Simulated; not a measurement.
CHCl$_{2}$NSn, SMILES `N#[C][SnH]([Cl])[Cl]`. Charge 0, multiplicity 1. Sn: def2 effective core potential.

```xyz
6

N    -0.290    0.074    2.669
C    -0.130    0.026    1.529
Sn    0.208   -0.080   -0.537
Cl   -0.014    2.060   -1.339
Cl   -1.494   -1.352   -1.406
H     1.720   -0.729   -0.916
```

Q: List the harmonic frequencies (cm⁻¹, unscaled) at PBE0-D4/def2-TZVP. (An estimate is asked.)

A: the program gave: 81, 97, 116, 270, 282, 388, 398, 431, 566, 569, 2019, 2326.

Q: Is this a minimum?

A: Yes, all 12 modes are real.

Q: Give the ideal-gas thermochemistry at 298.15 K and 1 bar (rigid rotor, harmonic oscillator; point group Cs, symmetry number 1).

A: Zero-point energy 45.1 kJ/mol; H(298) − E = 66.6 kJ/mol; entropy 370.9 J/(mol·K), of which translation 175.9, rotation 121.6, vibration 73.3; G(298) − E = -44.0 kJ/mol. Modes under 100 cm⁻¹ are hindered rotations or soft bends, so the harmonic entropy is rough.

Wall-clock times of runs on this molecule (6 atoms): PBE0-D4/def2-TZVP relaxation, 23 s; PBE0-D4/def2-TZVP vibrational analysis, 1.8 min. They ran on 4 threads of Arm Neoverse V1. The hosts were shared with other jobs. The program was a development build.
